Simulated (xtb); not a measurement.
Someone meant to run GFN2-xTB (xtb) on C₂H₆Mg, triplet, geometry from GFN2-xTB (such geometries of metal compounds can be far from the true shape) (a higher spin typed on purpose: for a closed-shell molecule this is an excited state).

The xtb input:
```
$ xtb mol.xyz --gfn 2 --chrg 0 --uhf 2 --alpb mthanol --json

# file mol.xyz
9

Mg     0.00649239     0.00659633     0.00925361
C      1.77650181     0.27541309    -1.45305501
H      2.44227962    -0.56672341    -1.29653556
H      2.24984063     1.22007834    -1.20720284
H      1.35338380     0.27970239    -2.45206587
C     -1.78374404    -0.28277125     1.44273267
H     -2.26749666    -1.20844971     1.14918074
H     -2.43315947     0.57598957     1.30953451
H     -1.37930330    -0.33560416     2.44797978
```

What the program printed (banner, timings and long lists left out):

```
   ID    Z sym.   atoms
    1   12 Mg     1
    2    6 C      2, 6
    3    1 H      3-5, 7-9

           -------------------------------------------------
          |                Calculation Setup                |
           -------------------------------------------------

########################################################################
[ERROR] Program stopped due to fatal error
-2- Could not setup defaults
-1- solv_model_loadInternalParam: solvent: 'mthanol' is not parametrized
########################################################################
```

Question: What went wrong, and how is it mended?

Answer: The solvent name is misspelt. The program stops before any SCF cycle: `-1- solv_model_loadInternalParam: solvent: 'mthanol' is not parametrized`. Mend: a solvent from the ALPB list, or none as in the mended run.
```diff
-$ xtb mol.xyz --gfn 2 --chrg 0 --uhf 2 --alpb mthanol --json
+$ xtb mol.xyz --gfn 2 --chrg 0 --uhf 2 --json
```
The mended run converges to -7.70854 Eh.
